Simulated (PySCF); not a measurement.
Start geometry of `CN(C)c1ccccc1[O-]` from GFN2-xTB (Å):
```
atom  x, y, z in Å
C1    -1.9764   -0.0673    1.2073
N2    -1.3493   -0.5432   -0.0122
C3    -1.9922    0.0249   -1.1831
C4     0.0712   -0.2468   -0.0103
C5     0.9255   -1.3233   -0.0572
C6     2.3050   -1.1621   -0.0602
C7     2.8155    0.1281   -0.0139
C8     1.9816    1.2175    0.0332
C9     0.5563    1.1067    0.0386
O10   -0.1987    2.1210    0.0825
H11   -1.4819   -0.5395    2.0577
H12   -1.9029    1.0225    1.3162
H13   -3.0327   -0.3566    1.2065
H14   -1.5093   -0.3803   -2.0737
H15   -1.9197    1.1198   -1.2085
H16   -3.0486   -0.2638   -1.1907
H17    0.4944   -2.3192   -0.0927
H18    2.9643   -2.0224   -0.0969
H19    3.8941    0.2757   -0.0150
H20    2.3986    2.2191    0.0693
```

Problem. What comes out of this run: PBE0-D3(BJ)/def2-SVP geometry optimisation, gas phase in PySCF 2.14.0?

Solution. 
```
atom  x, y, z in Å
C1    -2.3372    0.1256    1.0413
N2    -1.6920   -0.3066   -0.1801
C3    -2.3483    0.2304   -1.3528
C4    -0.2766   -0.0542   -0.1753
C5     0.5899   -1.1391   -0.2248
C6     1.9823   -0.9850   -0.2246
C7     2.4907    0.3198   -0.1729
C8     1.6501    1.4224   -0.1222
C9     0.2104    1.3158   -0.1187
O10   -0.5595    2.3126   -0.0699
H11   -1.8550   -0.3663    1.9015
H12   -2.2793    1.2222    1.1887
H13   -3.4005   -0.1814    1.0317
H14   -1.8754   -0.1853   -2.2572
H15   -2.2904    1.3357   -1.4049
H16   -3.4120   -0.0757   -1.3593
H17    0.1329   -2.1347   -0.2645
H18    2.6465   -1.8532   -0.2637
H19    3.5775    0.4758   -0.1719
H20    2.0571    2.4389   -0.0813
```

The energy falls by 6.5 kJ/mol over 6 energy and gradient evaluations, the largest force component goes from 0.0173 to 1.5e-04 Eh/bohr, and the atoms move by 0.027 Å rms after alignment. Among the bonds, C7–C8 and C4–C9 change most and about equally (+0.015 to +0.016 Å). Bonds longer at the end by more than 0.005 Å: 16 of 20; shorter: 1. Rotational constants go from 2407, 1139, 909.7 to 2394, 1123, 899.0 MHz. The orientation of the end geometry is arbitrary; only internal coordinates are fixed.

The run used 190 basis functions and 43 SCF cycles in all. The run took 3.8 min wall, 3.3 min CPU on an Arm Neoverse N1 with one thread, on a shared host.

Whether it is a minimum is left open (no frequencies). The geometry's basis has no diffuse functions, a weakness for an anion.
